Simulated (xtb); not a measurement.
C4H14Ga2, singlet, at the geometry of the source list (GFN-xTB shapes and energies of metal compounds can be far from the true ones). Base run: GFN0-xTB run with xtb.

Geometry (Å):
```xyz
20

Ga     1.4022     0.0100     0.0113
Ga    -1.4156     0.0151    -0.0186
H     -0.0108     1.2594    -0.0046
C      2.1789    -0.0033     1.8879
H      2.0855    -0.9968     2.3380
H      1.6490     0.7103     2.5273
H      3.2391     0.2665     1.8823
C      2.1801    -0.0011    -1.8593
H      2.5987    -0.9835    -2.1035
H      2.9774     0.7412    -1.9721
H      1.3936     0.2248    -2.5870
H     -0.0106    -1.2204    -0.0216
C     -2.1577    -0.0035     1.8660
H     -2.7373    -0.9113     2.0601
H     -2.8087     0.8565     2.0536
H     -1.3268     0.0316     2.5783
C     -2.1994     0.0045    -1.8888
H     -2.3989    -1.0209    -2.2187
H     -1.4980     0.4593    -2.5963
H     -3.1407     0.5617    -1.9343
```
Charge 0, spin multiplicity 1.
All else is at xtb's defaults.
Base energy -18.70057 Eh.

The base run was repeated with changes; each row names its change, and settings that it needs were set with it.

| change | ΔE vs base (kJ/mol) | HOMO-LUMO gap (eV) |
|---|---|---|
| base | 0.00 | 3.97 |
| file = coord | 0.00 | 3.97 |
| acc = 0.0001 | 0.00 | 3.97 |
